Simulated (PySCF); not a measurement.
## Ionisation energy (adiabatic, 0 K with zero-point energy, eV)

Energies: ωB97X-D3(BJ)/ma-def2-TZVP (PySCF, density fitting, integration grid level 2) on PBE0-D3(BJ)/def2-SVP structures. ωB97X-D3(BJ) is ωB97X-V with D3(BJ) in place of VV10. Zero-point energies come from unscaled PBE0-D3(BJ)/def2-SVP harmonic frequencies.

```
                                   molecule  value
    tert-butylphosphine, CC(C)(C)P (C4H11P)   8.58
  1,3,5,7-octatetrayne, C#CC#CC#CC#C (C8H2)   8.88
                ethenethione, C=C=S (C2H2S)   8.89
                   2-pentyne, CC#CCC (C5H8)   9.17
              vinyl bromide, C=CBr (C2H3Br)   9.68
      tetrafluoroethene, FC(F)=C(F)F (C2F4)   9.85
                                  OO (H2O2)  10.50
1,1,2-trichloroethane, ClCC(Cl)Cl (C2H3Cl3)  10.81
                               CC#N (C2H3N)  11.97
```

Gas phase, one low conformer a species, no spin-orbit coupling; the best conformer of a species may have been missed, which can turn small differences round.

Timing: 9 timed runs behind this (inputs of 4 to 16 atoms) needed 16 s to 19 min of wall time each (median 5.6 min), on one thread of various AMD EPYC and Arm Neoverse processors. The hosts were shared with other jobs, which can slow a run.
